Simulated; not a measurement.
Consider the redistribution: `[CH3][Al]([Cl])[O][SiH3]` + `CC(C)BS` → `[CH3][Al]([Cl])[BH]S` + `CC(C)O[SiH3]`.

Isolated molecules relaxed with PBE0-D4/def2-TZVP; ΔE leaves out vibrations. CCSD(T)/CBS adds triple-zeta CCSD(T) − MP2 to the extrapolated MP2 energy (def2 sets, frozen cores). DFT in def2-TZVPP. HSE06 is defined as in plane-wave codes. One conformer a species, not always the lowest.

`[CH3][Al]([Cl])[O][SiH3]`:

```xyz
11

C    -0.705    1.333   -1.856
Al    0.493    0.654   -0.505
Cl    2.458    1.374   -0.355
O     0.030   -0.524    0.596
Si    0.120   -1.571    1.840
H    -1.681    0.847   -1.813
H    -0.851    2.410   -1.734
H    -0.287    1.183   -2.855
H    -1.189   -1.616    2.544
H     1.172   -1.158    2.806
H     0.441   -2.931    1.331
```

`CC(C)BS`:

Z-matrix (Å, degrees):
```
C
C 1 1.530
H 1 1.093 2 112.0
H 1 1.094 2 110.9 3 120.3
H 1 1.094 2 110.7 3 -120.2
C 2 1.532 1 110.4 3 178.3
B 2 1.567 1 110.2 3 -61.1
H 2 1.097 1 108.3 3 60.0
H 6 1.094 2 111.0 1 61.7
H 6 1.094 2 110.5 1 -57.7
H 6 1.093 2 112.0 1 -177.9
S 7 1.776 2 125.7 1 123.5
H 7 1.198 2 120.6 1 -57.3
H 12 1.346 7 98.8 2 -0.8
```

`[CH3][Al]([Cl])[BH]S`:

```xyz
10

C     0.016    1.660    0.048
Al   -0.032   -0.011   -0.951
Cl    0.095    0.125   -3.055
B    -0.140   -1.918   -0.034
S     0.041   -2.087    1.713
H    -0.254    2.513   -0.579
H    -0.653    1.646    0.914
H     1.027    1.847    0.430
H    -0.308   -2.972   -0.571
H     0.208   -0.803    2.084
```

`CC(C)O[SiH3]`:

Z-matrix (Å, degrees):
```
C
C 1 1.512
H 1 1.093 2 110.0
H 1 1.091 2 110.6 3 -119.6
H 1 1.092 2 110.7 3 120.0
C 2 1.516 1 112.4 3 -60.4
O 2 1.423 1 107.7 3 61.1
H 2 1.101 1 108.7 3 178.9
H 6 1.092 2 111.2 1 179.8
H 6 1.093 2 110.6 1 -60.1
H 6 1.093 2 110.0 1 59.8
Si 7 1.640 2 123.9 1 150.1
H 12 1.491 7 110.4 2 -51.6
H 12 1.490 7 112.4 2 68.6
H 12 1.481 7 106.5 2 -171.6
```

```json
{"level": "BLYP-D4", "ΔE (kcal/mol)": "56.9"}
{"level": "CAM-B3LYP-D4", "ΔE (kcal/mol)": "59.3"}
{"level": "ωB97X-V", "ΔE (kcal/mol)": "57.5"}
{"level": "revPBE", "ΔE (kcal/mol)": "54.5"}
{"level": "HSE06", "ΔE (kcal/mol)": "56.4"}
{"level": "CAM-B3LYP", "ΔE (kcal/mol)": "59.4"}
{"level": "CCSD(T)/def2-SVP", "ΔE (kcal/mol)": "57.1"}
{"level": "CCSD/def2-TZVPP", "ΔE (kcal/mol)": "59.8"}
```

Q: What does CCSD(T)/CBS give? (Estimate.)

A: the program gave: +59.2 kcal/mol. The listed levels differ from it by -2.3, 0.1, -1.7, -4.7, -2.8, 0.2, -2.1, 0.6 kcal/mol.

Largest T1 diagnostic among the species: 0.013.

Leaving LDA and LC-ωPBE aside and taking each functional with its dispersion term where it has one, the values, not all of them listed here, spread over 6.3 kcal/mol, from revPBE-D4 to BHLYP-D4. At CCSD(T), def2-SVP lies −2.1 kcal/mol from the extrapolated value and def2-TZVPP −0.1 kcal/mol.

CCSD(T)/CBS has its own doubt, a few kJ/mol and more with outer-core shells, so smaller differences from it don't rank the levels.

Wall-clock times of runs on species here (10 to 15 atoms): revPBE-D4/def2-TZVPP single point (4 runs), 2.7 to 3.5 s each; PBE-D4/def2-TZVPP single point (4 runs), 3.4 to 4.4 s each; LC-wPBE/def2-TZVPP single point (2 runs), 3.3 to 4.8 s each; B3LYP-D4/def2-TZVPP single point (4 runs), 6.5 to 9.5 s each; PBE0-D4/def2-TZVP relaxation (4 runs), 27 s to 3 min each; CCSD(T)/def2-TZVPP single point (4 runs), 1.8 to 17 min each. They ran on 4 threads of various Arm Neoverse processors (where recorded). Some hosts were shared, and the program was a development build.
